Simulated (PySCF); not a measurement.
# A series of related molecules

Computed, not measured: GIAO PBE/def2-SVP magnetisability, rotational g tensor and spin-rotation constants, non-relativistic, gas phase in PySCF. Geometry: GFN2-xTB.

Each molecule in one low-energy conformer.

The calculation is non-relativistic, which matters for the atoms heavier than Zn.

Task: How does the isotropic susceptibility change along this series?
- [H][Al]([H])([H])<-[S]1CCCC1 (donor: NMe2Et to THT)
- [H][Al]([H])([H])<-[N](C)(C)C (donor: NH3 to NMe3)
- [H][Al]([H])([H])<-[As](C)(C)C (donor: NH3 to AsMe3)

Result: 
```
                      molecule  χ, cgs (10⁻⁶ cm³/mol)  magnetisability anisotropy (10⁻³⁰ J/T²)
  [H][Al]([H])([H])<-[S]1CCCC1                  -82.9                                       53
 [H][Al]([H])([H])<-[N](C)(C)C                  -63.7                                        3
[H][Al]([H])([H])<-[As](C)(C)C                  -90.3                                       12
```
The isotropic susceptibility is lowest for [H][Al]([H])([H])<-[As](C)(C)C and highest for [H][Al]([H])([H])<-[N](C)(C)C.

Cost: 3 timed runs behind this (inputs of 17 atoms) took 22 to 51 s of wall time each, on one thread of various AMD EPYC and Arm Neoverse processors. The hosts were shared with other jobs, which can slow a run.
